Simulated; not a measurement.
Reactions of `CO[SiH2][GeH3]`.

Calculated with an electronic-structure code (gas phase, PBE0-D4/def2-TZVP geometries, no zero-point term in ΔE). CCSD(T)/CBS adds triple-zeta CCSD(T) − MP2 to the extrapolated MP2 energy (def2 sets, frozen cores). This one scheme is used for every species. DFT in def2-TZVPP. For As, Ge outer-core shells are correlated without core-valence functions, which leaves a few kJ/mol of doubt a bond. Scalar relativity is left out up to krypton. Each species was taken in one conformer, which may not be the lowest.

```csv
reaction,B2PLYP (eV),CCSD(T)/CBS(def2) (eV)
`CO[SiH2][GeH3]` + `O[AsH2]` → `O[AsH][GeH3]` + `CO[SiH3]`,-0.25,-0.21
`CO[SiH2][GeH3]` + `[GeH3][GeH3]` → `[GeH3][SiH2][GeH2][GeH3]` + CH₃OH,0.61,0.51
`CO[SiH2][GeH3]` + `Oc1ccccc1` → `COc1ccccc1` + `O[SiH2][GeH3]`,-0.10,-0.10
`CO[SiH2][GeH3]` + `CC#CS` → `CC#C[S][GeH3]` + `CO[SiH3]`,-0.43,-0.39
`CO[SiH2][GeH3]` + `C=NC` → `C=N[CH2][GeH3]` + `CO[SiH3]`,0.29,0.30
`CO[SiH2][GeH3]` + `CO[SiH](O)F` → `CO[SiH](F)[O][GeH3]` + `CO[SiH3]`,-0.34,-0.28
`CO[SiH2][GeH3]` + `CCO` → `CCO[SiH2]OC` + GeH₄,-1.13,-1.08
`CO[SiH2][GeH3]` + CH₄ → `C[SiH2][GeH3]` + CH₃OH,0.97,0.93
`CO[SiH2][GeH3]` + NH₃ → `N[SiH2][GeH3]` + CH₃OH,0.46,0.46
`CO[SiH2][GeH3]` + CH₃NH₂ → `C[NH][GeH3]` + `CO[SiH3]`,0.11,0.15
```

Largest T1 diagnostic: 0.012, for `CC#CS`.

Wall times of runs on species here: PBE0-D4/def2-TZVP vibrational analysis (23 runs), 1.7 s to 5.2 min each. They ran on 2 to 4 threads of various AMD EPYC and Arm Neoverse processors (where recorded), plus one NVIDIA H100 GPU for 5 of the runs. Some shared hosts and GPUs; development build.
